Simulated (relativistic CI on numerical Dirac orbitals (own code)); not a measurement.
Slater and spin-orbit integrals, Lv¹⁰⁷⁺

Calculated at this level of theory: Dirac-Coulomb-Breit CI, separate exchange-only KLI orbitals for each configuration, a model potential for QED, unscaled Slater integrals (own radial code, finite nucleus).

Slater integrals F^k, G^k are unscaled and averaged over j, outside the closed core 1s2; ζ comes from projecting the Hamiltonian with its Breit term on Σ l·s of the shell.

- 2s²2p⁵: ζ(2p) = 7.2883e+07 cm⁻¹; <r>(2p) = 0.03722, <r^2>(2p) = 0.001768 (bohr units).
- 2s²2p⁴3s: F^2(2p,2p) = 2.3472e+06, ζ(2p) = 7.341e+07, G^1(2p,3s) = 308320 cm⁻¹; <r>(2p) = 0.03709, <r^2>(2p) = 0.001755, <r>(3s) = 0.09299, <r^2>(3s) = 0.01006 (bohr units).
- 2s²2p⁴3p: F^2(2p,2p) = 2.3465e+06, ζ(2p) = 7.3435e+07, F^2(2p,3p) = 721910, G^0(2p,3p) = 353330, G^2(2p,3p) = 334530, ζ(3p) = 2.0989e+07 cm⁻¹; <r>(2p) = 0.0371, <r^2>(2p) = 0.001756, <r>(3p) = 0.09828, <r^2>(3p) = 0.01143 (bohr units).

Averages of the first 10 configurations, taken without configuration mixing, which lowers the lowest level and can move excited configurations by several eV; other configurations of the list can lie among them:

```tsv
Configuration	Parity	States	Average energy above the lowest level (eV)
2s²2p⁵	odd	6	4517.2
2s2p⁶	even	2	14408.7
2s²2p⁴3s	even	30	28547.2
2s²2p⁴3p	odd	90	31397.2
2s²2p⁴3d	even	150	33369.9
2p⁶3s	even	2	48397.5
2s2p⁵3s	odd	24	38410.3
2p⁶3p	odd	6	51215.2
2s²2p⁴4s	even	30	39416.8
2s²2p⁴4p	odd	90	40574.0
```

Timing: the run behind this took 1.1 s (wall time) on one thread (processor not recorded).
